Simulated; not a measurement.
`BO[SiH2]Br`. The species carries charge 0 and has multiplicity 1.

Cartesian coordinates in Å:
```
B 0.3168 0.6249 1.4276
O -0.4234 0.5844 0.2958
Si -0.4004 -0.4766 -0.9634
Br 0.8431 0.3496 -2.5909
H 1.1316 -0.2336 1.6410
H 0.1229 1.5260 2.1907
H 0.1919 -1.7645 -0.5413
H -1.7826 -0.6102 -1.4595
```

**Question.** List the harmonic frequencies (cm⁻¹, unscaled) at PBE0-D4/def2-TZVP. (An estimate is asked.)

**Answer.** The program gave: 44, 178, 198, 291, 445, 606, 729, 776, 882, 949, 1023, 1059, 1225, 1373, 2256, 2285, 2547, 2651.

**Question.** Is this a minimum?

**Answer.** Yes, all 18 modes are real.

**Question.** Give the ideal-gas thermochemistry at 298.15 K and 1 bar (rigid rotor, harmonic oscillator; point group C1, symmetry number 1).

**Answer.** Zero-point energy 116.7 kJ/mol; H(298) − E = 135.2 kJ/mol; entropy 338.8 J/(mol·K), of which translation 170.4, rotation 112.9, vibration 55.4; G(298) − E = 34.2 kJ/mol. Modes under 100 cm⁻¹ are hindered rotations or soft bends, so the harmonic entropy is rough.

Wall-clock times of runs on this molecule (8 atoms): PBE0-D4/def2-TZVP relaxation, 35 s; PBE0-D4/def2-TZVP vibrational analysis, 89 s. They ran on 4 threads of Arm Neoverse V2. The hosts were shared, and the program was a development build.
